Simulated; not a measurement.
Program: an electronic-structure code.

The input (input.yaml):

```yaml
crystal:
  periodic: [false, false, false]
  atoms:
    - { symbol: B, position_ang: [0.011528, -0.416572, 0.12293] }
    - { symbol: Cl, position_ang: [-0.396477, -1.100634, 1.71838] }
    - { symbol: F, position_ang: [1.267604, -0.024138, -0.094071] }
    - { symbol: O, position_ang: [-0.875618, -0.343945, -0.892306] }
    - { symbol: H, position_ang: [-1.767919, -0.629514, -0.628183] }
    - { symbol: S, position_ang: [-0.197311, 2.789883, 1.357031] }
    - { symbol: H, position_ang: [0.987393, 2.382787, 0.824269] }
    - { symbol: H, position_ang: [-0.0283, 1.972234, 2.433652] }
basis:
  gaussian: { orbitals: def2-SVP }
hamiltonian:
  xc: pbe
neb:
  order_check: false
  images: 5
  f_tol: 0.05
  max_iterations: 8
  final_atoms:
    - { symbol: B, position: [-0.08382016, 0.61051766, -0.2109275] }
    - { symbol: Cl, position: [-0.30843095, -0.45603565, 3.1396256] }
    - { symbol: F, position: [1.08985381, 0.00332365, -0.44809255] }
    - { symbol: O, position: [-1.26323405, 0.08357815, -0.61203436] }
    - { symbol: H, position: [-1.15640184, -0.7971038, -1.01794858] }
    - { symbol: S, position: [-0.13220377, 2.22286319, 0.67432793] }
    - { symbol: H, position: [1.21691258, 2.28631498, 0.84730235] }
    - { symbol: H, position: [-0.36177563, 0.67664282, 2.46944912] }
  initial_path: idpp
```

Command:

```bash
$ dft run input.yaml --threads 2 --pin off --max-ram 3072MiB --backend cpu --events-out ev --progress --plain --runs-dir out
```

**Question.** Does this input run?

**Answer.** The program refused the input.

```
Error: 8 input errors — fix all and re-run
  1. invalid value for `neb.final_atoms`: atom 0 takes position alone, and under basis.gaussian position_ang alone
  2. invalid value for `neb.final_atoms`: atom 1 takes position alone, and under basis.gaussian position_ang alone
  3. invalid value for `neb.final_atoms`: atom 2 takes position alone, and under basis.gaussian position_ang alone
  4. invalid value for `neb.final_atoms`: atom 3 takes position alone, and under basis.gaussian position_ang alone
  5. invalid value for `neb.final_atoms`: atom 4 takes position alone, and under basis.gaussian position_ang alone
  6. invalid value for `neb.final_atoms`: atom 5 takes position alone, and under basis.gaussian position_ang alone
  7. invalid value for `neb.final_atoms`: atom 6 takes position alone, and under basis.gaussian position_ang alone
  8. invalid value for `neb.final_atoms`: atom 7 takes position alone, and under basis.gaussian position_ang alone
```

Timing: the PBE/def2-SVP path search behind this (8 atoms in its input) lasted 0.03 s of wall time on 2 threads of Arm Neoverse V1. The host was shared with other jobs. The program was a development build.
